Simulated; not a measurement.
Reaction (redistribution): `B[SiH](C)CC` + `N=[CH][Al]([F])[SH]` → `[BH2][Al]([SH])[CH]=N` + `CC[SiH](C)F`

Isolated molecules relaxed with PBE0-D4/def2-TZVP; ΔE leaves out vibrations. CCSD(T)/CBS is the MP2 limit (def2-TZVPP, def2-QZVPP) plus CCSD(T) − MP2 in def2-TZVPP, frozen cores. Functionals use def2-TZVPP. B3LYP here is the variant with VWN-RPA as its local correlation; programs differ in this. One conformer a species, not always the lowest.

Q: Is it downhill or uphill in electronic energy at CCSD(T)/CBS, and by how much? (Best estimate.)

A: The calculation gave: Uphill: ΔE = +48.8 kJ/mol.

Q: What do these levels give: PBE-D4, B3LYP-D4, PBE, r2SCAN, B3LYP, HF/def2-TZVPP, MP2/def2-TZVPP, SCS-MP2/def2-TZVPP, CCSD(T)/def2-TZVPP, HF/def2-QZVPP, HF/CBS(def2), CCSD/CBS(def2)? (An estimate is asked.)

A: The calculation gave: PBE-D4 49.0, B3LYP-D4 48.0, PBE 48.0, r2SCAN 48.4, B3LYP 46.4, HF/def2-TZVPP 38.0, MP2/def2-TZVPP 52.8, SCS-MP2/def2-TZVPP 49.4, CCSD(T)/def2-TZVPP 48.8, HF/def2-QZVPP 38.0, HF/CBS(def2) 38.0, CCSD/CBS(def2) 47.8 kJ/mol.

Largest T1 diagnostic among the species: 0.013.

In def2-TZVPP, CCSD(T) changes the Hartree–Fock value by +10.8 kJ/mol (the triples alone add +1.0 kJ/mol) and MP2 changes it by +14.8 kJ/mol.

Wall-clock times of runs on species here (8 to 16 atoms): PBE-D4/def2-TZVPP single point (4 runs), 1.1 to 3.6 s each; PBE0-D4/def2-TZVP vibrational analysis (2 runs), 81 s to 3.1 min each. They ran on 2 to 4 threads of various AMD EPYC and Arm Neoverse processors. The hosts were shared with other jobs. The program was a development build.
